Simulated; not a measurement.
Reactions of `[OH][Al]([Br])[O][SiH3]`.

Program: an electronic-structure code. Geometries: PBE0-D4/def2-TZVP. ΔE: electronic, gas phase. CBS: MP2 limit from def2 TZ/QZ plus the TZ coupled-cluster correction, frozen cores. This one scheme is used for every species. Functionals use def2-TZVPP. Elements past krypton have def2 core potentials. For Br, I, Se, Te outer-core shells are correlated without core-valence functions, which leaves a few kJ/mol of doubt a bond. Scalar relativity is left out up to krypton. Each species was taken in one conformer, which may not be the lowest.

| reaction | PBE-D4 (kJ/mol) |
| --- | --- |
| `[OH][Al]([Br])[O][SiH3]` + `O[SiH](F)[SeH]` → `[OH][Al]([OH])[Br]` + `F[SiH]([SeH])O[SiH3]` | 6 |
| `[OH][Al]([Br])[O][SiH3]` + ethane → `C[SiH3]` + `C[O][Al]([OH])[Br]` | 146 |
| `[OH][Al]([Br])[O][SiH3]` + `O=C[TeH]` → `O=C[Te][SiH3]` + `[OH][Al]([OH])[Br]` | 27 |
| `[OH][Al]([Br])[O][SiH3]` + `COCI` → `C[O][Al]([OH])[Br]` + `[SiH3]OCI` | 45 |
| `[OH][Al]([Br])[O][SiH3]` + `[SiH3]O[CH2][AlH][Cl]` → `[SiH3][O][Al]([Cl])[Br]` + `[OH][AlH][CH2]O[SiH3]` | 9 |
| `[OH][Al]([Br])[O][SiH3]` + `C=C(F)F` → `[OH][Al]([F])[Br]` + `C=C(F)O[SiH3]` | -38 |
| `[OH][Al]([Br])[O][SiH3]` + CH₄ → `[CH3][Al]([OH])[O][SiH3]` + HBr | 149 |
| `[OH][Al]([Br])[O][SiH3]` + `CC(=N)[SeH]` → `N=C([SiH3])[SeH]` + `C[O][Al]([OH])[Br]` | 180 |
| `[OH][Al]([Br])[O][SiH3]` + `CC1=CC1` → `[SiH3][O][AlH][Br]` + `CC1=C(O)C1` | 177 |
| `[OH][Al]([Br])[O][SiH3]` + `OBCO` → `OCBO[SiH3]` + `[OH][Al]([OH])[Br]` | 32 |

Question: Give the CCSD(T)/CBS values in the same order. (Estimate.)

Answer: The calculation gave: 6, 167, 46, 49, 9, -39, 160, 200, 207, 32 kJ/mol.

Largest T1 diagnostic: 0.016, for `O=C[TeH]`.

Wall-clock times of runs on species here (2 to 12 atoms): PBE-D4/def2-TZVPP single point (27 runs), 0.3 to 2.6 s each on 2 to 4 threads; CCSD(T)/def2-TZVPP single point (27 runs), 0.55 s to 3.1 min each on 2 to 4 threads, plus one NVIDIA H100 GPU for one of the runs. They ran on various AMD EPYC, Arm Neoverse and Intel Xeon processors (where recorded). Some hosts and some GPUs were shared with other jobs. The program was a development build.
